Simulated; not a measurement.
Charge is removed step by step from the 6p (averaged over the sub-levels emptied) level of the fermium ion Fm2+, starting from [Rn] 5f12. Calculated with a radial shooting solver on a logarithmic mesh with Libxc functionals: Dirac Kohn-Sham, PBE, spin-unpolarised, spherical densities, finite nucleus; open shells are shared between the two j in proportion to 2j + 1; Fermi nuclear charge, rms radius 5.89 fm (estimated from 0.836 A^(1/3) + 0.57 fm).

removed (e) = 0: E - E(0) (eV) 0.000; eigenvalue (eV) -41.241; E minus straight line (eV) 0.000
removed (e) = 0.125: E - E(0) (eV) 5.251; eigenvalue (eV) -42.774; E minus straight line (eV) -0.685
removed (e) = 0.25: E - E(0) (eV) 10.694; eigenvalue (eV) -44.320; E minus straight line (eV) -1.177
removed (e) = 0.375: E - E(0) (eV) 16.331; eigenvalue (eV) -45.879; E minus straight line (eV) -1.475
removed (e) = 0.5: E - E(0) (eV) 22.164; eigenvalue (eV) -47.451; E minus straight line (eV) -1.577
removed (e) = 0.625: E - E(0) (eV) 28.195; eigenvalue (eV) -49.035; E minus straight line (eV) -1.482
removed (e) = 0.75: E - E(0) (eV) 34.424; eigenvalue (eV) -50.630; E minus straight line (eV) -1.189
removed (e) = 0.875: E - E(0) (eV) 40.853; eigenvalue (eV) -52.237; E minus straight line (eV) -0.695
removed (e) = 1: E - E(0) (eV) 47.483; eigenvalue (eV) -53.854; E minus straight line (eV) 0.000

Removing the whole electron costs 47.483 eV by Delta-SCF, against 41.241 eV from minus the eigenvalue at the starting occupation. Slater's transition state (half an electron removed) gives 47.451 eV. Integrating minus the eigenvalue over the occupation (Janak's theorem) gives 47.483 eV. The mean slope of the eigenvalue, de/dn, is 12.6 eV per electron.

Timing: 9 timed runs behind this took 0.15 to 0.18 s of wall time each (median 0.16 s), on one thread (processor not recorded).
